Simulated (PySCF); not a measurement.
Isomers of C6H13As, one conformer each; single-point electronic energies without zero-point terms and without any empirical dispersion term.

Computed with PySCF at PBE0/pcSseg-1, non-relativistic, each on one gas-phase PBE0-D3(BJ)/def2-SVP geometry that isn't relaxed in the solvent. The solvent is an IEF-PCM continuum (cavity from Bondi-type radii × 1.2). The model holds no explicit solvent molecules, cavitation or dispersion. Spin–orbit coupling is left out although an atom past zinc is present.

```
                 isomer  relative energy, gas (kcal/mol)  dipole (D)
      `C/C=C\C[As](C)C`                              0.0        0.72
       `C1CC1C[As](C)C`                              5.0        1.00
      `CCC/C=C/C[AsH2]`                              5.2        0.95
      `C=C(C[AsH2])CCC`                              6.9        0.81
    `C=CCC(C)(C)[AsH2]`                              9.4        1.02
`C[C@@H](C[AsH2])C1CC1`                             10.2        1.14
```

How do the relative energies look in chloroform (ε = 4.711)?

```csv
isomer,"relative energy, solvent (kcal/mol)",E(solvent) − E(gas) (kcal/mol),dipole in solvent (D)
`C/C=C\C[As](C)C`,0.0,-2.1,1.04
`C1CC1C[As](C)C`,5.1,-2.0,1.35
`CCC/C=C/C[AsH2]`,5.8,-1.5,1.14
`C=C(C[AsH2])CCC`,7.5,-1.5,0.97
`C=CCC(C)(C)[AsH2]`,10.0,-1.6,1.18
`C[C@@H](C[AsH2])C1CC1`,10.9,-1.4,1.34
```

The order is unchanged. Conformers: `[CH3:1]/[CH:2]=[CH:3]\[CH2:4][As:5]([CH3:6])[CH3:7]` with C2–C3–C4–As5 -86°, C3–C4–As5–C6 -63°; `[CH3:1][As:2]([CH3:3])[CH2:4][CH:5]1[CH2:6][CH2:7]1` with C1–As2–C4–C5 168°, As2–C4–C5–C6 149°; `[CH3:1][CH2:2][CH2:3]/[CH:4]=[CH:5]/[CH2:6][AsH2:7]` with C1–C2–C3–C4 179°, C2–C3–C4–C5 118°, C4–C5–C6–As7 110°, C5–C6–As7–H -77° and -170°; `[CH2:1]=[C:2]([CH2:3][AsH2:4])[CH2:5][CH2:6][CH3:7]` with C1–C2–C3–As4 108°, C2–C3–As4–H -77° and -170°, C1–C2–C5–C6 78°, C2–C5–C6–C7 60°; `[CH2:1]=[CH:2][CH2:3][C:4]([CH3:5])([CH3:6])[AsH2:7]` with C1–C2–C3–C4 -113°, C2–C3–C4–C5 -59°, C3–C4–As7–H -74° and -167°; `[CH3:1][C@@H:2]([CH2:3][AsH2:4])[CH:5]1[CH2:6][CH2:7]1` with C1–C2–C3–As4 -62°, C2–C3–As4–H -72° and -165°, C1–C2–C5–C6 154°. The gains span 0.7 kcal/mol, the gas-phase energies 10.2 kcal/mol.

Timing: 12 timed runs behind this (PBE0/pcSseg-1 NMR shielding; inputs of 20 atoms) took 31 to 72 s of wall time each (median 53 s), on one thread of Arm Neoverse N1 or Arm Neoverse V2. The hosts were shared with other jobs, which can slow a run.
